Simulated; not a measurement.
A set of 12 reactions (ligand exchange), with CCSD(T)/CBS values in kJ/mol:

```tsv
reaction	ΔE
`O[SiH2][SiH](O)F` + `N[SiH2]F` → `O[SiH](F)N[SiH2]F` + `O[SiH3]`	-97.3
`C[SiH](N)[InH2]` + `[SiH3]N[SiH3]` → `[SiH3][N]([SiH3])[InH2]` + `C[SiH2]N`	-32.6
`C=[C]([GaH2])[SnH3]` + `[CH3][Al]([OH])[SeH]` → `[CH3][Al]([OH])[Se][GaH2]` + `C=[CH][SnH3]`	-147.1
`C[Si](N)(N)F` + CH₃OH → `CO[Si](C)(N)F` + NH₃	-47.6
`C[Si]1(C)CO1` + NH₃ → `C[Si]1(N)CO1` + CH₄	-68.3
`F[SiH](F)N[SiH3]` + `C/N=C\N` → `C/N=C/N[SiH3]` + `N[SiH](F)F`	-9.9
`[SiH3]C[SiH2][GaH2]` + `N[SiH](N)O` → `N[SiH](N)O[SiH3]` + `C[SiH2][GaH2]`	-91.9
`C[SiH](N)[InH2]` + HCl → `N[SiH](Cl)[InH2]` + CH₄	-121.4
`[OH][GaH][CH2]S` + HCl → `[OH][GaH][Cl]` + CH₃SH	-130.5
`C[O][Al]([CH3])[NH2]` + H₂S → `[CH3][Al]([NH2])[SH]` + CH₃OH	15.9
`B[SiH2][GeH2][SiH3]` + `N[SiH](O)F` → `BN[SiH](O)F` + `[SiH3][GeH2][SiH3]`	-147.4
`[OH][AlH][CH2][GeH3]` + H–F → `[F][AlH][CH2][GeH3]` + H₂O	-50.0
```

Isolated molecules relaxed with PBE0-D4/def2-TZVP; ΔE leaves out vibrations. CCSD(T)/CBS is the MP2 limit (def2-TZVPP, def2-QZVPP) plus CCSD(T) − MP2 in def2-TZVPP, frozen cores. This one scheme is used for every species. Double bonds are as drawn, so ΔE can hold a change between cis and trans. DFT in def2-TZVPP. B3LYP here is the variant with VWN-RPA as its local correlation; programs differ in this. def2 core potentials past Kr. For Ga, Ge, In, Se, Sn outer-core shells are correlated without core-valence functions, which leaves a few kJ/mol of doubt a bond. Scalar relativity is left out up to krypton. Each species was taken in one conformer, which may not be the lowest. Close contacts that the SMILES don't draw, and that count in the energies: Ga···O 2.10 Å in `[CH3][Al]([OH])[Se][GaH2]`.

Q: Give the mean, mean absolute and largest difference (level minus CCSD(T)/CBS, kJ/mol) for: PBE-D4, PBE0-D4, ωB97X-V, PBE, r2SCAN, B3LYP, HF/def2-TZVPP, MP2/def2-TZVPP, CCSD(T)/def2-TZVPP, HF/def2-QZVPP, SCS-MP2/def2-QZVPP, HF/CBS(def2), MP2/CBS(def2), CCSD/CBS(def2). (Estimate.)

A: the program gave:
```json
{"level": "PBE-D4", "mean": "6.5", "mean absolute": "7.8", "largest": "25.5"}
{"level": "PBE0-D4", "mean": "3.4", "mean absolute": "6.5", "largest": "20.5"}
{"level": "ωB97X-V", "mean": "-0.1", "mean absolute": "3.5", "largest": "10.6"}
{"level": "PBE", "mean": "6.0", "mean absolute": "7.9", "largest": "26.2"}
{"level": "r2SCAN", "mean": "-0.1", "mean absolute": "3.8", "largest": "11.8"}
{"level": "B3LYP", "mean": "-0.7", "mean absolute": "7.4", "largest": "18.3"}
{"level": "HF/def2-TZVPP", "mean": "-10.7", "mean absolute": "13.7", "largest": "-46.0"}
{"level": "MP2/def2-TZVPP", "mean": "-1.9", "mean absolute": "2.7", "largest": "-8.1"}
{"level": "CCSD(T)/def2-TZVPP", "mean": "0.0", "mean absolute": "1.8", "largest": "3.4"}
{"level": "HF/def2-QZVPP", "mean": "-11.1", "mean absolute": "14.2", "largest": "-48.4"}
{"level": "SCS-MP2/def2-QZVPP", "mean": "-3.2", "mean absolute": "4.1", "largest": "-10.5"}
{"level": "HF/CBS(def2)", "mean": "-11.2", "mean absolute": "14.2", "largest": "-48.7"}
{"level": "MP2/CBS(def2)", "mean": "-1.9", "mean absolute": "2.3", "largest": "-6.0"}
{"level": "CCSD/CBS(def2)", "mean": "-0.8", "mean absolute": "1.8", "largest": "-6.5"}
```

The largest T1 diagnostic in the set is 0.015, for `[SiH3][N]([SiH3])[InH2]` (customary mark 0.02).

CCSD(T)/CBS is a level of theory with its own doubt, and the functionals carry their triple-zeta basis error, so these figures describe this set and don't rank the functionals.

Wall times of runs on species here (2 to 14 atoms): PBE-D4/def2-TZVPP single point (43 runs), 0.2 to 9 s each on 2 to 4 threads, plus one NVIDIA H100 GPU for 4 of the runs; PBE0-D4/def2-TZVPP single point (43 runs), 0.15 to 7.5 s each on 2 to 4 threads, plus one NVIDIA H100 GPU for 4 of the runs; CCSD(T)/def2-QZVPP single point (12 runs), 0.75 to 87 s each on 2 to 4 threads, plus one NVIDIA H100 GPU for 4 of the runs; MP2/def2-QZVPP single point (31 runs), 3.1 to 49 s each on 2 to 4 threads, plus one NVIDIA H100 GPU for 5 of the runs; CCSD(T)/def2-TZVPP single point (43 runs), 0.25 s to 6.7 min each on 2 to 4 threads, plus one NVIDIA H100 GPU for 9 of the runs; PBE0-D4/def2-TZVP vibrational analysis (38 runs), 0.8 s to 5.2 min each on 2 to 4 threads, plus one NVIDIA H100 GPU for 2 of the runs. They ran on various AMD EPYC, Arm Neoverse and Intel Xeon processors (where recorded). Some hosts and some GPUs were shared with other jobs. The program was a development build.
